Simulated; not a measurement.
Reactions of C₆H₁₄O, SMILES `CCCCC(C)O`.

Program: an electronic-structure code. Geometries: PBE0-D4/def2-TZVP. ΔE: electronic, gas phase. CCSD(T)/CBS is the MP2 limit (def2-TZVPP, def2-QZVPP) plus CCSD(T) − MP2 in def2-TZVPP, frozen cores. This one scheme is used for every species, atoms too. For atomizations the MP2-based limit and the directly extrapolated one differ by several kJ/mol either way, and by 10 to 25 for some Ge, Se and Sn compounds, so smaller differences from it don't rank the levels. Functionals use def2-TZVPP. B3LYP here is the variant with VWN-RPA as its local correlation; programs differ in this. No spin–orbit coupling; open shells (•) take unrestricted orbitals. Spin–orbit coupling would lower the free atoms: a little for C, O. def2 core potentials past Kr. Bonds to In are less sure, by a few kJ/mol each and by 10 to 20 or more in all where they break to atoms, as the def2 sets lack core-valence functions. One conformer a species, not always the lowest.

```
                                          reaction  CCSD(T)/CBS(def2) (kcal/mol)
                       `CCCCC(C)O` → `CC(C)CC(C)O`                          -1.8
                 `CCCCC(C)O` + H₂ → `CCCCCC` + H₂O                         -21.3
             `CCCCC(C)O` + NH₃ → `CC(N)O` + `CCCC`                           2.8
               `CCCCC(C)O` + H₂O → `CCCCO` + `CCO`                             ?
             `CCCCC(C)O` + CH₄ → `CCCC(C)O` + `CC`                           2.0
                       `CCCCC(C)O` → `CCOC(C)(C)C`                             ?
`CCCCC(C)O` + `[InH3]` → `C[CH](O)[InH2]` + `CCCC`                           2.0
                   `CCCCC(C)O` → 6 C• + 14 H• + O•                             ?
                         `CCCCC(C)O` → `CCCC(O)CC`                          -0.2
             `CCCCC(C)O` + NH₃ → `CC(O)CN` + `CCC`                           5.5
```

(1) Fill in the missing values. (Best estimate.)

Largest T1 diagnostic: 0.014, for `[InH3]`.

Answers

(1) Computed: `CCCCC(C)O` + H₂O → `CCCCO` + `CCO`: +15.3 kcal/mol; `CCCCC(C)O` → `CCOC(C)(C)C`: +4.9 kcal/mol; `CCCCC(C)O` → 6 C• + 14 H• + O•: +1991.6 kcal/mol.

Wall-clock times of runs on species here (2 to 21 atoms): PBE0-D4/def2-TZVPP single point (19 runs), 0.05 to 12 s each on 2 to 4 threads, plus one NVIDIA H100 GPU for 6 of the runs; PBE0-D4/def2-TZVP relaxation (19 runs), 0.15 to 47 s each on 2 to 4 threads, plus one NVIDIA H100 GPU for 6 of the runs; MP2/def2-QZVPP single point (13 runs), 3.5 to 39 s each on 2 to 4 threads, plus one NVIDIA H100 GPU for 7 of the runs; PBE0-D4/def2-TZVP vibrational analysis (13 runs), 0.15 s to 3.7 min each on 2 to 4 threads. They ran on various AMD EPYC and Arm Neoverse processors (where recorded). Some hosts and some GPUs were shared, so the times are rough. The program was a development build.
